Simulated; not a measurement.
Results of a calculation; reference values are marked as such.
Spin polarisation of the 7p3 shell in Mc. Start: [Rn] 5f14 6d10 7s2 7p(up 1.5, down 1.5); electrons of 7p are moved from spin down to spin up, other shells keep equal spins. Level of theory: scalar-relativistic Kohn-Sham, PBEsol, spin-polarised, spherical densities, finite nucleus; Fermi nuclear charge, rms radius of each element as measured or else 0.836 A^(1/3) + 0.57 fm (a radial shooting solver on a logarithmic mesh with Libxc functionals).

\begin{tabular}{lrrrr}
moment (Bohr magnetons) & E - E(0) (eV) & e(7p up) (eV) & e(7p down) (eV) & 7s down minus up (eV) \\ \hline
0 & 0.000 & -4.261 & -4.261 & 0.000 \\
0.75 & -0.080 & -4.456 & -4.028 & 0.266 \\
1.5 & -0.322 & -4.615 & -3.751 & 0.535 \\
2.25 & -0.728 & -4.738 & -3.437 & 0.812 \\
3 & -1.297 & -4.825 & -3.042 & 1.095 \\
\end{tabular}

At moment 3 the spin-polarisation energy is -1.297 eV and the 7p exchange splitting 1.782 eV, that is 0.594 eV per Bohr magneton; E = -I m^2/4 would give I = 0.577 eV.

Time and hardware: 5 timed runs behind this took 0.29 to 0.3 s of wall time each (median 0.3 s), on one thread (processor not recorded).
